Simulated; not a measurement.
Candidate structures and what became of them. N(SiH3)3. Multiplicity 1 throughout.

Method: PBE-D3(BJ)/def2-TZVP, restricted.

```tsv
	start	first stationary point	final structure	point group	ΔE (kcal/mol)
A	trigonal planar	first-order saddle (Cs; trigonal planar; against the end: another conformation, H–Si–N–Si torsions 27/29/37° against 0/60°)	same bonds, trigonal planar	C3h	0.0
B	pyramidal, angles summing to 284°	first-order saddle (Cs; trigonal planar; against the end: another conformation, H–Si–N–Si torsions 27/29/37° against 0/1/60°)	same bonds, trigonal planar	C3h	0.0
C	T-shaped	minimum	same bonds, trigonal planar	C3h	0.0
```

A symmetric start tends to keep its symmetry and may stop on a saddle point; such points were followed down their imaginary modes. ΔE is the electronic energy of the final structure above the lowest one found. Bonds are judged by distance (1.2 times the sum of covalent radii, 1.32 for bridging hydrogen, 1.5 where pieces are held stiffly; atoms across a flat four-ring of two O, N, S or halogen bridges, and doubly bridged s-block atoms, are not joined). These are local relaxations, not a global search.
